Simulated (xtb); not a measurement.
xtb input (GFN2-xTB):

```bash
xtb mol.xyz --gfn 2 --sp --chrg 3 --uhf 1
```
mol.xyz:
```
2

O     -0.00000000    -0.00000000    -0.51622979
O      0.00000000     0.00000000     0.51622979
```

End of the output:

```
         :::::::::::::::::::::::::::::::::::::::::::::::::::::
         ::                     SUMMARY                     ::
         :::::::::::::::::::::::::::::::::::::::::::::::::::::
         :: total energy              -4.734887459685 Eh    ::
         :: gradient norm              0.151625173999 Eh/a0 ::
         :: HOMO-LUMO gap              5.934904309973 eV    ::
         ::.................................................::
         :: SCC energy                -4.781767236315 Eh    ::
         :: -> isotropic ES            1.881073202657 Eh    ::
         :: -> anisotropic ES         -0.087057016963 Eh    ::
         :: -> anisotropic XC         -0.012878049387 Eh    ::
         :: -> dispersion             -0.000057275954 Eh    ::
         :: repulsion energy           0.046879776631 Eh    ::
         :: add. restraining           0.000000000000 Eh    ::
         :: total charge               3.000000000000 e     ::
         :::::::::::::::::::::::::::::::::::::::::::::::::::::

           -------------------------------------------------
          |                Property Printout                |
           -------------------------------------------------

    * Orbital Energies and Occupations

         #    Occupation            Energy/Eh            Energy/eV
      -------------------------------------------------------------
         1        2.0000           -2.1542862             -58.6211
         2        2.0000           -1.9578697             -53.2763
         3        2.0000           -1.9578697             -53.2763
         4        2.0000           -1.9043572             -51.8202
         5        1.0000           -1.7541803             -47.7337 (HOMO)
         6                         -1.5360766             -41.7988 (LUMO)
         7                         -1.5360766             -41.7988
         8                         -0.3444647              -9.3734
      -------------------------------------------------------------
                  HL-Gap            0.2181037 Eh            5.9349 eV
             Fermi-level           -1.7371986 Eh          -47.2716 eV

     #   Z          covCN         q      C6AA      α(0)
     1   8 O        0.981     1.500     4.437     2.825
     2   8 O        0.981     1.500     4.437     2.825

 Mol. C6AA /au·bohr⁶  :         17.747450
 Mol. C8AA /au·bohr⁸  :        358.153199
 Mol. α(0) /au        :          5.650938

Wiberg/Mayer (AO) data.
largest (>0.10) Wiberg bond orders for each atom

 ---------------------------------------------------------------------------
     #   Z sym  total        # sym  WBO       # sym  WBO       # sym  WBO
 ---------------------------------------------------------------------------
     1   8 O    3.490 --     2 O    3.490
     2   8 O    3.490 --     1 O    3.490
 ---------------------------------------------------------------------------

Topologies differ in total number of bonds
Writing topology from bond orders to xtbtopo.mol

molecular dipole:
                 x           y           z       tot (Debye)
 q only:        0.000       0.000      -0.000
Note: The following floating-point exceptions are signalling: IEEE_DENORMAL
normal termination of xtb
   full:        0.000      -0.000      -0.000       0.000
molecular quadrupole (traceless):
                xx          xy          yy          xz          yz          zz
 q only:       -1.427       0.000      -1.427       0.000       0.000       2.855
  q+dip:       -2.006       0.000      -2.006       0.000      -0.000       4.013
   full:       -1.337       0.000      -1.337       0.000      -0.000       2.673

           -------------------------------------------------
          | TOTAL ENERGY               -4.734887459685 Eh   |
          | GRADIENT NORM               0.151625173999 Eh/α |
          | HOMO-LUMO GAP               5.934904309973 eV   |
           -------------------------------------------------

------------------------------------------------------------------------
------------------------------------------------------------------------
 total:
 SCF:
```
